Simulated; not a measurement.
The bismuth ion Bi3+, configuration [Hg].

Method: Dirac Kohn-Sham, PBE, spin-unpolarised, spherical densities, point nucleus; computed with a radial shooting solver on a logarithmic mesh with Libxc functionals.

Energy parts (hartree):
| part | energy |
|---|---|
| total | -21579.7320 |
| kinetic | 25246.0767 |
| electron-nucleus | -54642.1514 |
| Hartree | 8214.1878 |
| exchange-correlation | -397.8452 |

Orbitals (lengths in bohr, moments of r in powers of bohr; <r^-3> diverges for s and p1/2; r(max) is where P^2 peaks):
orbital  occ.  eigenvalue (hartree)   <1/r>      <r^2>    r(max)  <r^-3>
1s1/2       2             -3327.684   103.4  0.0003459  0.009650       -
2s1/2       2             -598.1865   25.61   0.005185   0.05639       -
2p1/2       2             -574.6741   25.54   0.003643   0.04119       -
2p3/2       4             -489.4075   20.24   0.004823   0.04902   24410
3s1/2       2             -145.1575   9.385    0.03358    0.1587       -
3p1/2       2             -134.5548   9.290    0.03049    0.1478       -
3p3/2       4             -115.4627   7.903    0.03680    0.1636    5794
3d3/2       4             -98.13345   7.803    0.02802    0.1269    1019
3d5/2       6             -94.08714   7.497    0.02973    0.1312   826.8
4s1/2       2             -34.11202   3.990     0.1605    0.3563       -
4p1/2       2             -29.50463   3.878     0.1625    0.3537       -
4p3/2       4             -24.79959   3.399     0.1933    0.3855    1435
4d3/2       4             -17.31896   3.204     0.1999    0.3763   229.8
4d5/2       6             -16.44101   3.097     0.2105    0.3859   182.1
5s1/2       2              -6.81035   1.669     0.7747    0.7716       -
4f5/2       6              -6.73441   2.766     0.2291    0.3399   40.65
4f7/2       8              -6.53261   2.725     0.2355    0.3444   38.47
5p1/2       2              -5.21446   1.548     0.8828    0.8072       -
5p3/2       4              -4.30806   1.372      1.069    0.8833   272.6
5d3/2       4              -2.08041   1.098      1.646     1.015   30.10
5d5/2       6              -1.96825   1.058      1.758     1.046   23.29
6s1/2       2              -1.46897  0.6408      4.538     1.813       -
6p1/2       0              -1.09986  0.5498      6.042     2.058       -
6p3/2       0              -0.98465  0.4962      7.246     2.270   34.84
6d3/2       0              -0.56745  0.3538      14.09     3.191   3.050
6d5/2       0              -0.55586  0.3471      14.67     3.267   2.473

The highest occupied level is 6s1/2 at -39.973 eV. For comparison, the ionisation energy in NIST's Atomic Spectra Database is 45.4 eV (measured). In exact Kohn-Sham theory the highest level is minus the ionisation energy, but local and semilocal functionals leave it too shallow, through self-interaction and a potential that decays too fast; potentials with the right tail come closer.

Timing: the calculation behind this needed 0.27 s of wall time on one thread (processor not recorded).
